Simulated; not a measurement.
Reactions of C5H16BNSi (`BN(CC)[Si](C)(C)C`).

Computed with an electronic-structure code on PBE0-D4/def2-TZVP structures; ΔE is electronic, products minus reactants. CCSD(T)/CBS is the MP2 limit (def2-TZVPP, def2-QZVPP) plus CCSD(T) − MP2 in def2-TZVPP, frozen cores. This one scheme is used for every species. Functionals use def2-TZVPP. For Li outer-core shells are correlated without core-valence functions, which leaves a few kJ/mol of doubt a bond. Each species was taken in one conformer, which may not be the lowest.

| reaction | MP2/CBS(def2) (kcal/mol) | LDA (SPW92) (kcal/mol) | CCSD/CBS(def2) (kcal/mol) | ωB97M-V (kcal/mol) | CCSD(T)/CBS(def2) (kcal/mol) |
| --- | --- | --- | --- | --- | --- |
| `BN(CC)[Si](C)(C)C` + H–F → `C[Si](C)(C)F` + `BNCC` | -23.1 | -25.3 | -26.1 | -26.3 | -24.4 |
| `BN(CC)[Si](C)(C)C` → `BN(C)CC` + `C[Si]C` | 89.3 | 84.6 | 82.9 | 83.2 | 83.8 |
| `BN(CC)[Si](C)(C)C` + `NN` → `C[Si](C)(C)NN` + `BNCC` | -0.2 | -3.1 | -1.3 | -1.4 | -0.6 |
| `BN(CC)[Si](C)(C)C` + `[Li][OH]` → `[Li][O][Si](C)(C)C` + `BNCC` | -20.2 | -20.4 | -22.5 | -21.4 | -21.5 |

Largest T1 diagnostic: 0.013, for `[Li][OH]`.

Wall-clock times of runs on species here: PBE0-D4/def2-TZVP vibrational analysis (8 runs), 1.2 s to 17 min each. They ran on 2 to 4 threads of various AMD EPYC and Intel Xeon processors (where recorded), plus one NVIDIA H100 GPU for one of the runs. Some shared hosts and GPUs; development build.
